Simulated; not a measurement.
P+, configuration [Ne] 3s2 3p1.5 4p0.5 (fractional occupations, a model configuration). Method: scalar-relativistic Kohn-Sham, B86b exchange with PBE correlation, spin-unpolarised, spherical densities, point nucleus; computed with a radial shooting solver on a logarithmic mesh with Libxc functionals.

Normalised radial functions P(r) = r R(r), r in bohr:

```
   r/bohr * 1s, o 3s, + 3p (the largest magnitude, 2.8, reaches the edge; | marks zero, & curves that meet)
   0.0132                             +o          *
  0.01512                             +o           *
  0.01733                             +o             *
  0.02001                             +o              *
  0.02293                             + o               *
  0.02627                             + o                *
  0.03009                             + o                  *
  0.03475                             + o                    *
  0.03982                             + o                     *
  0.04562                             + o                      *
  0.05226                             |+o                       *
  0.05987                             |+o                        *
  0.06915                             |+o                        *
  0.07922                             |+o                        *
  0.09076                             |&                        *
    0.104                             |o+                     *
   0.1191                             |o+                   *
   0.1376                             o +                 *
   0.1576                            o| +              *
   0.1806                            o|  +          *
   0.2069                           o |  +       *
    0.237                          o  |  +    *
   0.2738                          o  |  +  *
   0.3136                         o   |  +*
   0.3593                         o   | *+
   0.4117                         o   |* +
   0.4717                          o  |*+
   0.5447                           o *+
   0.6241                            o&
    0.715                            +*o
   0.8191                           + *  o
   0.9385                         +   *    o
    1.084                        +    *     o
    1.242                       +     *      o
    1.423                      +      *       o
     1.63                      +      *       o
    1.867                      +      *      o
    2.157                      +      *     o
    2.471                       +     *    o
    2.831                        +    *   o
    3.243                         +   * o
    3.745                           + *o
    4.291                           + *o
    4.916                            +&
    5.632                            +&
    6.453                             &
    7.452                             &
    8.538                             &
    9.782                             &
    11.21                             &
    12.84                             &
    14.83                             &
    16.99                             &
    19.46                             &
```

1s: eigenvalue -2099.7 eV, 0 radial nodes, <r> = 0.104 bohr, 90 % of the charge inside 0.185 bohr. 3s: eigenvalue -26.039 eV, 2 radial nodes at r = 0.138, 0.652 bohr, <r> = 1.78 bohr, 90 % of the charge inside 2.67 bohr. 3p: eigenvalue -16.689 eV, 1 radial node at r = 0.636 bohr, <r> = 2.06 bohr, 90 % of the charge inside 3.16 bohr.

Run time: the run behind this needed 0.08 s on one thread (processor not recorded).
